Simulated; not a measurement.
Four-centre ligand exchange

Start structure (CH6BF2N, closed shell), relaxed at PBE0-D4/def2-TZVP:

| atom | x (Å) | y (Å) | z (Å) |
| --- | --- | --- | --- |
| B1 | 0.1555 | -1.1872 | 0.6408 |
| H2 | 1.0793 | -1.5759 | -0.0482 |
| F3 | -1.0880 | -1.6448 | 0.2482 |
| F4 | 0.3631 | -1.2963 | 2.0029 |
| H5 | 0.9213 | 0.8599 | 0.7680 |
| N6 | 0.0642 | 0.4521 | 0.4059 |
| C7 | -0.1591 | 0.8438 | -0.9917 |
| H8 | -0.6941 | 0.7815 | 0.9997 |
| H9 | -0.2223 | 1.9270 | -1.1003 |
| H10 | -1.0830 | 0.3805 | -1.3317 |
| H11 | 0.6631 | 0.4594 | -1.5934 |

The step: BHF₂ ([F][BH][F]) + CH₅N ([CH3][NH2]) → CH₄BF₂N ([CH3][NH][B]([F])[F]) + H₂; bonds formed: H2–H5; dative contacts that become bonds: B1–N6; bonds broken: B1–H2, H5–N6. Basis: def2-TZVPP and def2-QZVPP; cores frozen in the correlated methods. Extrapolation: Hartree–Fock as exp(−7.88 √X), correlation as X^−2.97. Energies below are by CCSD(T) at an estimated basis limit (MP2 extrapolated from triple and quadruple zeta, plus CCSD(T) − MP2 in triple zeta).

(1) What are the electronic barrier and the energy of the step, from the start structure to the end structure? (An estimate is asked for; the value comes from the calculation.)

No T1 diagnostic of these runs exceeds 0.012.

Answers

(1) The calculation gives: Barrier 45.79 kcal/mol; step energy -0.56 kcal/mol (downhill); reverse barrier, their difference, 46.35 kcal/mol. Barrier and step energy count from the start structure, the reverse barrier from the end structure.

The saddle point: One imaginary mode of 1456i cm⁻¹.
```
 pair  start (Å)  saddle (Å)  end (Å)
B1–N6       1.66        1.54     1.39
H2–H5       2.57        1.02     0.75
B1–H2       1.22        1.45     3.19
H5–N6       1.02        1.36     3.62
```

Zero-point energy (harmonic, PBE0-D4): ZPE is 55.00 kcal/mol at the start and 50.41 kcal/mol at the saddle, so the barrier goes from 45.79 to 41.20 kcal/mol.

First-order rate constant out of the start structure at 698 K by transition-state theory, with harmonic vibrational free energies alone and no tunnelling: ΔA‡ = 41.49 kcal/mol, so k = (kB T/h) exp(−ΔA‡/kB T) ≈ 10^0 s⁻¹ (an order of magnitude at best: rotation, the number of equivalent paths and anharmonicity are left out).

The step is the kind of exchange with an N–H group that builds nitride films in atomic layer and chemical vapour deposition.

Labels in which every atom is bracketed show which atoms are joined, not bond orders.

For scale, one of the runs: CCSD(T)/def2-TZVPP, 239 basis functions, launched by `dft run in.yaml --threads 4 --pin off --events-out ev --progress --plain --max-ram 9574MiB`. Time: 2.9 min of wall clock on 4 CPU threads of an Arm Neoverse V1; the host was shared. Peak host memory: 5 GiB.
